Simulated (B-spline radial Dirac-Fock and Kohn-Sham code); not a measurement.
**Scattering functions of Db⁶⁸⁺**

System: the Db⁶⁸⁺ ion, configuration 1s2 2s2 2p6 3s2 3p6 3d10 4s2 4p6 4d1 (predicted ground configuration).

Method: Dirac-Fock orbitals of the configuration average with a finite nucleus. Computed with a radial finite-basis atomic code. f₀ is the Fourier transform of the spherical electron density, S the Waller-Hartree incoherent function, and s = sin θ/λ.

```tsv
s (Å⁻¹)	f₀	S
0	37.000	0.000
0.09	36.944	0.055
0.1	36.931	0.068
0.12	36.900	0.098
0.15	36.844	0.152
0.18	36.776	0.219
0.22	36.666	0.325
0.26	36.535	0.451
0.31	36.342	0.636
0.37	36.069	0.895
0.45	35.637	1.298
0.54	35.066	1.821
0.64	34.335	2.474
0.77	33.254	3.407
0.93	31.763	4.638
1.11	29.947	6.066
1.33	27.643	7.799
1.6	24.865	9.834
1.92	21.860	12.068
2.3	18.861	14.437
2.76	16.031	16.855
3.31	13.460	19.185
3.98	10.992	21.520
```

f₀ starts at the number of electrons, 37, and has fallen to half at s ≈ 2.36 Å⁻¹. The sum of ⟨r²⟩ over the electrons is 0.9443 bohr².
